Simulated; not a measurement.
Species: the strontium ion Sr+. Configuration: [Ar] 3d10 4s2 4p5 5s2 (not the ground configuration). All-electron calculation, Dirac Kohn-Sham, PBE, spin-unpolarised, spherical densities, finite nucleus; open shells fill j = l - 1/2 first; Fermi nuclear charge, rms radius 4.224 fm. Program: a radial shooting solver on a logarithmic mesh with Libxc functionals.

Normalised radial functions P(r) = r R(r) (large component), r in bohr:

```
   r/bohr * 3d5/2, o 4p1/2, + 4d5/2 (the largest magnitude, 1.42, reaches the edge; | marks zero, & curves that meet)
 0.003623                             &
 0.004184                             &
 0.004832                             &
  0.00558                             &
 0.006444                             &
 0.007442                             &
 0.008595                             &
 0.009926                             &
  0.01146                             &o
  0.01324                             &o
  0.01529                             &o
  0.01766                             &o
  0.02039                             &o
  0.02355                             & o
   0.0272                             & o
  0.03141                             & o
  0.03628                             +* o
   0.0419                             +* o
  0.04838                             +*  o
  0.05588                             + *  o
  0.06453                             |+*  o
  0.07453                             |+ * o
  0.08607                             |+   *o
   0.0994                             |+   o*
   0.1148                             | +  o  *
   0.1326                             | + o     *
   0.1531                             | o+         *
   0.1768                             o   +           *
   0.2042                           o |   +              *
   0.2358                        o    |    +                *
   0.2724                      o      |    +                  *
   0.3146                     o       |     +                   *
   0.3633                    o        |    +                     *
   0.4195                     o       |    +                     *
   0.4845                       o     |   +                    *
   0.5596                           o | +                    *
   0.6462                             + o                 *
   0.7463                           + |      o        *
   0.8619                        +    |          o*
   0.9954                      +      |        *     o
     1.15                    +        |     *          o
    1.328                  +          |  *              o
    1.533                 +           | *             o
    1.771                +            |*            o
    2.045                +            *          o
    2.362                 +           *       o
    2.728                   +         *    o
     3.15                    +        *  o
    3.638                      +      * o
    4.201                        +    *o
    4.852                         +   &
    5.604                           + &
    6.472                            +&
    7.474                            +&
    8.632                             &
    9.968                             &
    11.51                             &
```

3d5/2: eigenvalue -140.60 eV, 0 radial nodes, <r> = 0.499 bohr, 90 % of the charge inside 0.809 bohr. 4p1/2: eigenvalue -34.893 eV, 2 radial nodes at r = 0.178, 0.603 bohr, <r> = 1.50 bohr, 90 % of the charge inside 2.22 bohr. 4d5/2 (empty): eigenvalue -9.771 eV, 1 radial node at r = 0.648 bohr, <r> = 2.39 bohr, 90 % of the charge inside 3.82 bohr.

The calculation behind this took 0.13 s on one thread (processor not recorded).
